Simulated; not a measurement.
`C/N=C\[Se]C`, charge 0, multiplicity 1.

**Question.** Give a relaxed structure at PBE0-D4/def2-TZVP. (Estimate.)

**Answer.** The calculation gave: 
Z-matrix (Å, degrees):
```
C
N 1 1.439
H 1 1.100 2 112.5
H 1 1.090 2 109.8 3 121.3
H 1 1.096 2 109.9 3 -120.3
C 2 1.253 1 119.4 3 37.1
Se 6 1.919 2 127.0 1 0.3
H 6 1.091 2 120.1 1 179.5
C 7 1.943 6 95.7 2 -175.2
H 9 1.089 7 110.1 6 -56.6
H 9 1.088 7 110.4 6 66.1
H 9 1.089 7 106.7 6 -175.0
```
This is one stationary point; other conformers may exist.

Wall-clock time of a run on this molecule (12 atoms): PBE0-D4/def2-TZVP relaxation, 37 s. It ran on 4 threads of AMD EPYC 9R45. The host was shared, so the time is rough. The program was a development build.
